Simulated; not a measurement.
Someone meant to run HF/def2-SV(P) on ethylene (C2H4), singlet, at a GFN2-xTB geometry.

The input:
Input:
```yaml
crystal:
  periodic: [false, false, false]
  atoms:
    - {symbol: C, position_ang: [-0.01328681, -0.00656652, 0.65800535]}
    - {symbol: C, position_ang: [0.01328681, 0.00656652, -0.65800535]}
    - {symbol: H, position_ang: [-0.02089650, 0.90169144, 1.23822259]}
    - {symbol: H, position_ang: [-0.02873771, -0.92622134, 1.21982272]}
    - {symbol: H, position_ang: [0.02873771, 0.92622134, -1.21982272]}
    - {symbol: H, position_ang: [0.02089650, -0.90169144, -1.23822259]}
basis:
  gaussian:
    orbitals: def2-SV_P_.json
hamiltonian:
  xc: hf
magnetization: {spin_polarized: true, initial_magnetization: 2}
```
The basis file holds def2-SV(P) in the JSON format of the Basis Set Exchange.

What the program printed (banner, timings and long lists left out):

```
Functional definition: HF
418 factors; integrals over basis functions are off by at most 1.6e-3 eV
mean field evaluation 1: about -2116.8206 eV, gradient 1.4e1 eV
mean field evaluation 2: about -2116.8187 eV, gradient 1.4e1 eV
mean field evaluation 4: about -2117.9450 eV, gradient 1.4e0 eV
mean field evaluation 8: about -2117.9604 eV, gradient 2.6e-2 eV
mean field -2117.96046175 eV, -77.8336113641 hartree, gradient 3.2e-5 eV, S^2 2.018817; 0 other end points of the search recorded, 0 dependent functions left out
reference -2117.96046175 eV, -77.8336113641 hartree; 9, 7 occupied and 27, 29 virtual orbitals, 418 factors
Total energy: -2117.96046175 eV, -77.8336113641 hartree
```

Q: Why isn't this the intended calculation, and what should change?

A: 2 unpaired electrons were typed, which gives the triplet instead of the singlet; the even electron count allows both. The run ends without an error, but with the wrong result: -77.83361 Eh against -77.96563 Eh for the correct input (82.8 kcal/mol). Signs: <S^2> 2.02 in place of 0.00. Mend: 0.
```diff
   xc: hf
-magnetization: {spin_polarized: true, initial_magnetization: 2}
```
